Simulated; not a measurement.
## Ligand exchange: Cd(CH3)2 + CH6O3Si → Cd(CH3)(OH) + C2H8O2Si

Gas-phase species: Cd(CH3)2 (dimethylcadmium), singlet; CH6O3Si `CO[SiH](O)O`, singlet; Cd(CH3)(OH), singlet; C2H8O2Si `CO[SiH](C)O`, singlet. The partners trade CH3 for OH: Cd–CH3 and Si–OH bonds give way to Cd–OH and Si–CH3.

Shapes, held fixed at every level: PBE0-D4/def2-TZVP. Flexible molecules stand in one conformer, not always the lowest. Programs: an electronic-structure code. Electronic energies: no zero-point or thermal term.

Task: Estimate ΔE of this reaction.

Result: The highest level, CCSD(T)/def2-TZVPP, gives ΔE = +81.6 kJ/mol; the levels span +72.5 to +85.1. The column of differences is taken from that level and isn't an error. No measured value is set beside it here. For atoms past krypton def2 sets carry core potentials with scalar relativity. Outer-core shells of Cd are correlated, in sets that cover them unevenly.

```json
{"level": "r2SCAN-D4/def2-TZVPP", "kind": "meta-GGA", "ΔE (kJ/mol)": "+72.5", "less CCSD(T)/def2-TZVPP": "-9.1"}
{"level": "B3LYP-D4/def2-TZVPP", "kind": "global hybrid", "ΔE (kJ/mol)": "+73.5", "less CCSD(T)/def2-TZVPP": "-8.1"}
{"level": "wB97X-V/def2-TZVPP", "kind": "range-separated hybrid", "ΔE (kJ/mol)": "+72.6", "less CCSD(T)/def2-TZVPP": "-9.0"}
{"level": "B2PLYP/def2-TZVPP", "kind": "double hybrid", "ΔE (kJ/mol)": "+76.9", "less CCSD(T)/def2-TZVPP": "-4.7"}
{"level": "MP2/def2-TZVPP", "kind": "perturbation theory", "ΔE (kJ/mol)": "+85.1", "less CCSD(T)/def2-TZVPP": "+3.5"}
{"level": "CCSD/def2-TZVPP", "kind": "coupled cluster or CI", "ΔE (kJ/mol)": "+82.3", "less CCSD(T)/def2-TZVPP": "+0.7"}
{"level": "CCSD(T)/def2-TZVPP", "kind": "coupled cluster or CI", "ΔE (kJ/mol)": "+81.6", "less CCSD(T)/def2-TZVPP": "0.0"}
```

Timing: 21 timed runs behind this (inputs of 7 to 13 atoms) took 1.7 s to 2.6 min of wall time each (median 6.5 s), on 2 to 4 threads of AMD EPYC 7R13 or Arm Neoverse V2 (where recorded), plus one NVIDIA H100 GPU for 5 of the runs. Some hosts and some GPUs were shared, and the program was a development build.
